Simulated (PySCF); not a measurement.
# How does the HOMO–LUMO gap change from WP04/pcSseg-1 to LDA/pcSseg-1?

Settings: PySCF, density fitting, no solvent, no relativity; the PBE0-D3(BJ)/def2-SVP geometry of a molecule is the same in every run. Shieldings use GIAOs. WP04: 12 % exact exchange; LDA: no exact exchange.

HOMO–LUMO gap (eV):

| molecule | WP04/pcSseg-1 | LDA/pcSseg-1 |
| --- | --- | --- |
| C1=CCCC=C1 | 4.49 | 3.43 |
| C=CCC1=CC1 | 6.14 | 4.77 |
| CC=C=C=CC | 4.34 | 3.42 |
| F[C@H]1CC[SiH2][SiH2]1 | 7.21 | 5.65 |
| C=CC(C)C=C | 6.19 | ? |
| C=C1CCCC1 | 6.23 | 4.99 |
| C=C1CC(C)C1 | 6.36 | 5.13 |

What should LDA/pcSseg-1 give for `C=CC(C)C=C`?

The functional change moves the other 6 molecules by -1.23 eV on average (standard deviation 0.23), which puts `C=CC(C)C=C` at 6.19 − 1.23 = 4.96 eV. A straight line through the pairs, y = 0.815x − 0.16, gives 4.89 eV. The run gave 5.03 eV: the mean change misses by 0.07, the line by 0.14 eV.

Which of the two rules would one have trusted beforehand?

Leaving out each listed molecule in turn and predicting it from the rest, the mean change misses by 0.192 eV on average and the line by 0.109; so the fitted line, and for `C=CC(C)C=C` it wasn't the closer one.

How even is the effect, and which conclusions about the order would change?

Among the 6 molecules with both values given it runs from -1.56 eV for `F[C@H]1CC[SiH2][SiH2]1` to -0.92 eV for `CC=C=C=CC`; `C=CC(C)C=C` moves by -1.16 eV, inside this range. The change is of one sign for all of them. No pair among the 6 changes order.

The figures describe these molecules alone; neither level is taken as the truth.

Wall time of the runs with 14 to 16 atoms in the input: WP04/pcSseg-1 NMR shielding (7 runs), 11 to 17 s each; LDA/pcSseg-1 NMR shielding (7 runs), 10 to 21 s each. They ran on one thread of Arm Neoverse V2 or Intel Xeon Platinum 8488C (where recorded). The times give a sense of scale, and aren't a controlled comparison. Some hosts were shared with other jobs.
